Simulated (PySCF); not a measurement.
Correlation energy of Se²⁺ (selenium, charge +2)

[Ar] 3d10 4s1 4p3, high-spin 5S determinant (an excited configuration). Computed with PySCF 2.14 in dyall-av2z (16s12p8d, 92 functions), with the non-relativistic Hamiltonian (point nucleus). Frozen: [Ar] 3d10; 4 electrons correlated; the 33 highest virtual orbitals of each spin left out.

```tsv
level	correlation energy (mhartree)
CCSD	-22.00
(T)	-0.08
CCSD(T)	-22.08
```

Diagnostics: T1 = 0.00091, D1 = 0.0022, largest double amplitude 0.038.

Cost of the coupled-cluster step: roughly 2.8 core-seconds, for 4 correlated electrons.
